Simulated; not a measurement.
A short molecular-dynamics run on CH5BSSn.

```yaml
crystal:
  periodic: [false, false, false]
  atoms:
    - {symbol: S, position_ang: [-0.964577, 0.385411, 1.556616]}
    - {symbol: Sn, position_ang: [-1.385852, -0.526941, -0.996895]}
    - {symbol: B, position_ang: [0.463301, 0.631547, 0.362516]}
    - {symbol: C, position_ang: [0.900346, -0.569179, -0.394384]}
    - {symbol: H, position_ang: [-0.726944, -0.893186, 1.901157]}
    - {symbol: H, position_ang: [-1.408427, 1.190903, -1.423810]}
    - {symbol: H, position_ang: [0.703351, 1.775059, 0.137403]}
    - {symbol: H, position_ang: [0.886650, -1.565592, 0.043660]}
    - {symbol: H, position_ang: [1.620651, -0.474221, -1.203364]}
basis:
  gaussian: {orbitals: def2-SVP}
hamiltonian: {xc: {name: BLYP}, dispersion: d3bj}
md: {timestep: 0.5 fs, n_steps: 20, ensemble: nvt_langevin, temperature: 700, initial_velocities: maxwell_boltzmann, friction: 0.01, seed: 216}
```

```sh
$ dft run in.yaml --threads 4 --pin off --events-out ev --progress --plain --max-ram 10444MiB
```

```json
{"step": "0", "time (fs)": "0.0", "potential energy (eV)": "-18455.0818", "kinetic (eV)": "0.7239", "T (K)": "622", "conserved (eV)": "–"}
{"step": "1", "time (fs)": "0.5", "potential energy (eV)": "-18455.0618", "kinetic (eV)": "0.7019", "T (K)": "603", "conserved (eV)": "–"}
{"step": "2", "time (fs)": "1.0", "potential energy (eV)": "-18455.0214", "kinetic (eV)": "0.6567", "T (K)": "564", "conserved (eV)": "–"}
{"step": "3", "time (fs)": "1.5", "potential energy (eV)": "-18454.9705", "kinetic (eV)": "0.6037", "T (K)": "519", "conserved (eV)": "–"}
{"step": "4", "time (fs)": "2.0", "potential energy (eV)": "-18454.9216", "kinetic (eV)": "0.5467", "T (K)": "470", "conserved (eV)": "–"}
{"step": "5", "time (fs)": "2.5", "potential energy (eV)": "-18454.8849", "kinetic (eV)": "0.4795", "T (K)": "412", "conserved (eV)": "–"}
{"step": "6", "time (fs)": "3.0", "potential energy (eV)": "-18454.8617", "kinetic (eV)": "0.4660", "T (K)": "401", "conserved (eV)": "–"}
{"step": "7", "time (fs)": "3.5", "potential energy (eV)": "-18454.8447", "kinetic (eV)": "0.4159", "T (K)": "357", "conserved (eV)": "–"}
{"step": "8", "time (fs)": "4.0", "potential energy (eV)": "-18454.8356", "kinetic (eV)": "0.3827", "T (K)": "329", "conserved (eV)": "–"}
{"step": "9", "time (fs)": "4.5", "potential energy (eV)": "-18454.8364", "kinetic (eV)": "0.3869", "T (K)": "333", "conserved (eV)": "–"}
{"step": "10", "time (fs)": "5.0", "potential energy (eV)": "-18454.8446", "kinetic (eV)": "0.4080", "T (K)": "351", "conserved (eV)": "–"}
{"step": "11", "time (fs)": "5.5", "potential energy (eV)": "-18454.8539", "kinetic (eV)": "0.4226", "T (K)": "363", "conserved (eV)": "–"}
{"step": "12", "time (fs)": "6.0", "potential energy (eV)": "-18454.8553", "kinetic (eV)": "0.4330", "T (K)": "372", "conserved (eV)": "–"}
{"step": "13", "time (fs)": "6.5", "potential energy (eV)": "-18454.8438", "kinetic (eV)": "0.4428", "T (K)": "381", "conserved (eV)": "–"}
{"step": "14", "time (fs)": "7.0", "potential energy (eV)": "-18454.8182", "kinetic (eV)": "0.3826", "T (K)": "329", "conserved (eV)": "–"}
{"step": "15", "time (fs)": "7.5", "potential energy (eV)": "-18454.7860", "kinetic (eV)": "0.3818", "T (K)": "328", "conserved (eV)": "–"}
{"step": "16", "time (fs)": "8.0", "potential energy (eV)": "-18454.7538", "kinetic (eV)": "0.3421", "T (K)": "294", "conserved (eV)": "–"}
{"step": "17", "time (fs)": "8.5", "potential energy (eV)": "-18454.7256", "kinetic (eV)": "0.3033", "T (K)": "261", "conserved (eV)": "–"}
{"step": "18", "time (fs)": "9.0", "potential energy (eV)": "-18454.7092", "kinetic (eV)": "0.2935", "T (K)": "252", "conserved (eV)": "–"}
{"step": "19", "time (fs)": "9.5", "potential energy (eV)": "-18454.7077", "kinetic (eV)": "0.2650", "T (K)": "228", "conserved (eV)": "–"}
{"step": "20", "time (fs)": "10.0", "potential energy (eV)": "-18454.7122", "kinetic (eV)": "0.2944", "T (K)": "253", "conserved (eV)": "–"}
```

Velocities are drawn at the set temperature; a run this short doesn't reach equilibrium.

Frames (Å, forces in eV/Å):

```xyz
9
time=0.0 fs
S    -0.965    0.385    1.557   -0.358    0.589    0.549
Sn   -1.386   -0.527   -0.997   -0.784   -0.612   -0.600
B     0.463    0.632    0.363    0.339    0.133    0.198
C     0.900   -0.569   -0.394    0.240    0.075    0.066
H    -0.727   -0.893    1.901    0.085   -0.489    0.174
H    -1.408    1.191   -1.424   -0.017    0.356   -0.130
H     0.703    1.775    0.137    0.083    0.376   -0.048
H     0.887   -1.566    0.044    0.026   -0.474    0.211
H     1.621   -0.474   -1.203    0.387    0.045   -0.418
9
time=0.5 fs
S    -0.966    0.385    1.555   -0.433    0.972    0.479
Sn   -1.385   -0.527   -0.997   -0.802   -0.701   -0.563
B     0.467    0.631    0.363    0.241    0.335    0.331
C     0.894   -0.567   -0.392    0.333   -0.577    0.113
H    -0.723   -0.878    1.897    0.148   -0.881    0.283
H    -1.391    1.182   -1.418   -0.029    0.466   -0.160
H     0.708    1.780    0.149    0.080    0.271   -0.067
H     0.897   -1.588    0.031   -0.007    0.066    0.048
H     1.595   -0.463   -1.214    0.468    0.049   -0.464
9
time=1.0 fs
S    -0.966    0.384    1.554   -0.513    1.344    0.413
Sn   -1.385   -0.527   -0.996   -0.820   -0.791   -0.524
B     0.470    0.630    0.364    0.137    0.487    0.466
C     0.887   -0.566   -0.391    0.451   -1.204    0.132
H    -0.718   -0.863    1.892    0.213   -1.265    0.389
H    -1.376    1.173   -1.414   -0.036    0.574   -0.189
H     0.712    1.783    0.161    0.089    0.214   -0.095
H     0.910   -1.610    0.020   -0.056    0.589   -0.093
H     1.571   -0.452   -1.224    0.536    0.051   -0.499
9
time=1.5 fs
S    -0.966    0.384    1.552   -0.583    1.623    0.378
Sn   -1.385   -0.527   -0.996   -0.837   -0.852   -0.491
B     0.474    0.630    0.366    0.028    0.587    0.595
C     0.880   -0.564   -0.389    0.619   -1.758    0.063
H    -0.712   -0.853    1.888    0.264   -1.556    0.472
H    -1.362    1.167   -1.410   -0.042    0.654   -0.210
H     0.715    1.785    0.173    0.108    0.202   -0.130
H     0.922   -1.631    0.007   -0.117    1.052   -0.190
H     1.548   -0.442   -1.235    0.560    0.049   -0.486
9
time=2.0 fs
S    -0.967    0.384    1.550   -0.620    1.741    0.385
Sn   -1.385   -0.527   -0.996   -0.849   -0.877   -0.465
B     0.479    0.630    0.368   -0.078    0.700    0.711
C     0.874   -0.562   -0.387    0.839   -2.222   -0.112
H    -0.703   -0.847    1.886    0.284   -1.684    0.511
H    -1.347    1.164   -1.406   -0.048    0.700   -0.224
H     0.718    1.788    0.184    0.124    0.172   -0.157
H     0.934   -1.651   -0.005   -0.179    1.437   -0.251
H     1.527   -0.432   -1.246    0.527    0.033   -0.397
9
time=2.5 fs
S    -0.967    0.384    1.548   -0.614    1.677    0.436
Sn   -1.385   -0.527   -0.996   -0.861   -0.885   -0.444
B     0.483    0.630    0.369   -0.169    0.846    0.802
C     0.867   -0.561   -0.385    1.098   -2.534   -0.390
H    -0.693   -0.847    1.884    0.267   -1.629    0.502
H    -1.332    1.162   -1.401   -0.054    0.731   -0.234
H     0.721    1.793    0.195    0.131    0.096   -0.174
H     0.944   -1.665   -0.017   -0.231    1.704   -0.275
H     1.510   -0.421   -1.260    0.433   -0.004   -0.223
9
time=3.0 fs
S    -0.967    0.384    1.547   -0.574    1.461    0.532
Sn   -1.385   -0.527   -0.997   -0.871   -0.875   -0.428
B     0.488    0.630    0.372   -0.235    0.990    0.857
C     0.861   -0.561   -0.383    1.372   -2.693   -0.743
H    -0.683   -0.851    1.884    0.213   -1.422    0.452
H    -1.317    1.162   -1.397   -0.060    0.742   -0.240
H     0.724    1.798    0.203    0.130   -0.003   -0.182
H     0.953   -1.675   -0.028   -0.271    1.860   -0.271
H     1.494   -0.410   -1.275    0.296   -0.060    0.023
9
time=3.5 fs
S    -0.967    0.383    1.545   -0.523    1.186    0.653
Sn   -1.385   -0.528   -0.997   -0.880   -0.838   -0.421
B     0.491    0.631    0.375   -0.277    1.092    0.877
C     0.855   -0.561   -0.382    1.629   -2.749   -1.104
H    -0.673   -0.858    1.885    0.143   -1.150    0.382
H    -1.302    1.164   -1.393   -0.066    0.723   -0.239
H     0.728    1.803    0.211    0.125   -0.090   -0.184
H     0.961   -1.681   -0.039   -0.308    1.944   -0.249
H     1.479   -0.399   -1.291    0.156   -0.119    0.285
9
time=4.0 fs
S    -0.967    0.383    1.544   -0.462    0.879    0.781
Sn   -1.385   -0.528   -0.998   -0.889   -0.779   -0.424
B     0.494    0.632    0.378   -0.297    1.137    0.865
C     0.849   -0.562   -0.381    1.843   -2.691   -1.426
H    -0.666   -0.868    1.887    0.064   -0.838    0.298
H    -1.289    1.167   -1.390   -0.072    0.679   -0.231
H     0.733    1.807    0.217    0.119   -0.155   -0.181
H     0.970   -1.683   -0.051   -0.339    1.943   -0.206
H     1.466   -0.388   -1.305    0.033   -0.174    0.522
9
time=4.5 fs
S    -0.968    0.383    1.542   -0.390    0.546    0.913
Sn   -1.385   -0.529   -0.998   -0.894   -0.706   -0.431
B     0.496    0.633    0.381   -0.303    1.123    0.831
C     0.843   -0.563   -0.381    1.989   -2.504   -1.680
H    -0.658   -0.879    1.891   -0.024   -0.496    0.204
H    -1.275    1.172   -1.388   -0.080    0.619   -0.217
H     0.738    1.809    0.222    0.111   -0.194   -0.176
H     0.978   -1.680   -0.062   -0.358    1.832   -0.137
H     1.453   -0.378   -1.316   -0.050   -0.220    0.693
9
time=5.0 fs
S    -0.968    0.383    1.541   -0.312    0.215    1.040
Sn   -1.385   -0.530   -0.999   -0.896   -0.618   -0.442
B     0.498    0.634    0.385   -0.303    1.066    0.778
C     0.838   -0.565   -0.381    2.050   -2.178   -1.863
H    -0.651   -0.892    1.895   -0.112   -0.151    0.107
H    -1.260    1.178   -1.386   -0.090    0.543   -0.200
H     0.744    1.811    0.226    0.103   -0.222   -0.169
H     0.985   -1.672   -0.075   -0.360    1.592   -0.033
H     1.440   -0.369   -1.325   -0.080   -0.246    0.783
9
time=5.5 fs
S    -0.969    0.382    1.541   -0.228   -0.105    1.156
Sn   -1.386   -0.531   -0.999   -0.893   -0.519   -0.455
B     0.501    0.635    0.388   -0.305    0.960    0.708
C     0.833   -0.568   -0.382    2.047   -1.700   -2.020
H    -0.647   -0.906    1.898   -0.196    0.186    0.011
H    -1.244    1.185   -1.385   -0.102    0.457   -0.182
H     0.750    1.812    0.229    0.098   -0.229   -0.159
H     0.992   -1.659   -0.088   -0.337    1.210    0.106
H     1.427   -0.363   -1.332   -0.086   -0.260    0.835
9
time=6.0 fs
S    -0.970    0.382    1.540   -0.149   -0.385    1.255
Sn   -1.386   -0.531   -1.000   -0.885   -0.422   -0.466
B     0.504    0.637    0.391   -0.303    0.825    0.617
C     0.829   -0.571   -0.383    1.994   -1.051   -2.173
H    -0.644   -0.921    1.901   -0.268    0.487   -0.073
H    -1.229    1.192   -1.384   -0.114    0.372   -0.164
H     0.757    1.813    0.230    0.091   -0.235   -0.144
H     0.998   -1.643   -0.102   -0.281    0.679    0.277
H     1.414   -0.357   -1.339   -0.086   -0.270    0.872
9
time=6.5 fs
S    -0.972    0.382    1.539   -0.075   -0.623    1.333
Sn   -1.386   -0.532   -1.001   -0.874   -0.310   -0.482
B     0.506    0.639    0.394   -0.289    0.664    0.505
C     0.825   -0.574   -0.385    1.871   -0.254   -2.283
H    -0.643   -0.935    1.902   -0.328    0.750   -0.145
H    -1.215    1.200   -1.384   -0.126    0.268   -0.140
H     0.764    1.815    0.231    0.077   -0.252   -0.125
H     1.004   -1.625   -0.115   -0.195    0.029    0.472
H     1.401   -0.350   -1.344   -0.061   -0.272    0.865
9
time=7.0 fs
S    -0.973    0.381    1.539   -0.011   -0.809    1.392
Sn   -1.386   -0.533   -1.002   -0.861   -0.184   -0.502
B     0.508    0.642    0.397   -0.271    0.492    0.388
C     0.821   -0.578   -0.387    1.688    0.580   -2.326
H    -0.641   -0.947    1.902   -0.375    0.962   -0.202
H    -1.202    1.211   -1.385   -0.140    0.148   -0.113
H     0.772    1.817    0.231    0.060   -0.272   -0.104
H     1.009   -1.608   -0.127   -0.085   -0.653    0.667
H     1.388   -0.345   -1.347   -0.006   -0.264    0.800
9
time=7.5 fs
S    -0.974    0.381    1.539    0.032   -0.927    1.430
Sn   -1.386   -0.534   -1.002   -0.847   -0.064   -0.518
B     0.509    0.646    0.400   -0.257    0.307    0.269
C     0.817   -0.582   -0.390    1.448    1.344   -2.247
H    -0.641   -0.956    1.901   -0.402    1.104   -0.239
H    -1.188    1.222   -1.384   -0.153    0.035   -0.088
H     0.779    1.820    0.232    0.048   -0.293   -0.086
H     1.014   -1.594   -0.136    0.031   -1.262    0.833
H     1.374   -0.340   -1.346    0.100   -0.244    0.647
9
time=8.0 fs
S    -0.974    0.381    1.538    0.055   -0.988    1.453
Sn   -1.386   -0.535   -1.003   -0.834    0.047   -0.532
B     0.511    0.649    0.402   -0.255    0.094    0.161
C     0.814   -0.586   -0.394    1.166    1.967   -2.041
H    -0.642   -0.962    1.899   -0.414    1.184   -0.259
H    -1.176    1.233   -1.385   -0.166   -0.074   -0.064
H     0.784    1.821    0.234    0.048   -0.280   -0.079
H     1.020   -1.585   -0.142    0.138   -1.746    0.962
H     1.358   -0.335   -1.343    0.260   -0.206    0.399
9
time=8.5 fs
S    -0.975    0.380    1.538    0.068   -1.015    1.467
Sn   -1.386   -0.536   -1.004   -0.820    0.150   -0.542
B     0.513    0.652    0.404   -0.272   -0.122    0.074
C     0.811   -0.589   -0.398    0.902    2.362   -1.757
H    -0.643   -0.966    1.897   -0.416    1.226   -0.270
H    -1.164    1.244   -1.385   -0.177   -0.174   -0.043
H     0.787    1.821    0.237    0.060   -0.230   -0.080
H     1.027   -1.578   -0.145    0.217   -2.038    1.038
H     1.343   -0.331   -1.338    0.438   -0.158    0.112
9
time=9.0 fs
S    -0.975    0.380    1.537    0.068   -1.006    1.473
Sn   -1.387   -0.536   -1.005   -0.806    0.243   -0.549
B     0.515    0.654    0.407   -0.295   -0.311   -0.009
C     0.808   -0.592   -0.403    0.678    2.463   -1.366
H    -0.647   -0.968    1.894   -0.405    1.233   -0.273
H    -1.152    1.254   -1.384   -0.189   -0.261   -0.026
H     0.791    1.822    0.240    0.070   -0.199   -0.078
H     1.034   -1.577   -0.145    0.247   -2.055    1.036
H     1.330   -0.326   -1.332    0.632   -0.108   -0.208
9
time=9.5 fs
S    -0.975    0.379    1.537    0.055   -0.949    1.466
Sn   -1.387   -0.537   -1.006   -0.791    0.318   -0.551
B     0.517    0.657    0.410   -0.314   -0.465   -0.089
C     0.805   -0.595   -0.407    0.528    2.254   -0.900
H    -0.652   -0.968    1.892   -0.380    1.194   -0.265
H    -1.142    1.262   -1.383   -0.199   -0.328   -0.014
H     0.794    1.824    0.243    0.073   -0.198   -0.072
H     1.040   -1.583   -0.141    0.209   -1.760    0.941
H     1.317   -0.320   -1.327    0.820   -0.065   -0.517
9
time=10.0 fs
S    -0.976    0.378    1.537    0.034   -0.858    1.447
Sn   -1.387   -0.538   -1.007   -0.777    0.379   -0.550
B     0.519    0.660    0.412   -0.336   -0.608   -0.161
C     0.803   -0.597   -0.411    0.442    1.835   -0.388
H    -0.659   -0.965    1.888   -0.346    1.120   -0.248
H    -1.132    1.269   -1.382   -0.207   -0.383   -0.004
H     0.796    1.828    0.248    0.075   -0.208   -0.069
H     1.048   -1.593   -0.134    0.118   -1.247    0.777
H     1.306   -0.314   -1.322    0.996   -0.029   -0.803
```

It took 21 s on 4 threads of an Arm Neoverse V1 on a shared host, with 0.14 GiB of host memory at the peak.
